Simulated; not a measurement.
Reactions of C₂H₆BF₂N, SMILES `CN(BF)CF`.

Calculated with an electronic-structure code (gas phase, PBE0-D4/def2-TZVP geometries, no zero-point term in ΔE). CCSD(T)/CBS is the MP2 limit (def2-TZVPP, def2-QZVPP) plus CCSD(T) − MP2 in def2-TZVPP, frozen cores. This one scheme is used for every species, atoms too. For atomizations the MP2-based limit and the directly extrapolated one differ by several kJ/mol either way, and by 10 to 25 for some Ge, Se and Sn compounds, so smaller differences from it don't rank the levels. DFT in def2-TZVPP. No spin–orbit coupling; open shells (•) take unrestricted orbitals. Spin–orbit coupling would lower the free atoms: a little for B, C, F. One conformer a species, not always the lowest.

```
                                 reaction  PBE-D4 (eV)
        `CN(BF)CF` + H₂S → `FBS` + `CNCF`         0.41
`CN(BF)CF` → B• + 2 C• + 2 F• + 6 H• + N•        51.18
     `CN(BF)CF` + CH₃OH → `COBF` + `CNCF`        -0.27
        `CN(BF)CF` + H₂ → `BN(C)CF` + H–F         1.16
                `CN(BF)CF` → `BCC(N)(F)F`         2.80
      `CN(BF)CF` + `CC` → `CCCF` + `CNBF`        -0.04
```

Give the CCSD(T)/CBS values in the same order. (Best estimate.)

The program gave: 0.52, 49.73, -0.25, 1.11, 2.82, -0.07 eV.

Largest T1 diagnostic: 0.014, for B•.

Wall-clock times of runs on species here (2 to 12 atoms): PBE-D4/def2-TZVPP single point (13 runs), 0.1 to 3 s each; PBE0-D4/def2-TZVP vibrational analysis (11 runs), 0.15 s to 2.9 min each. They ran on 2 to 4 threads of various AMD EPYC, Arm Neoverse and Intel Xeon processors (where recorded). Some hosts were shared, so the times are rough. The program was a development build.
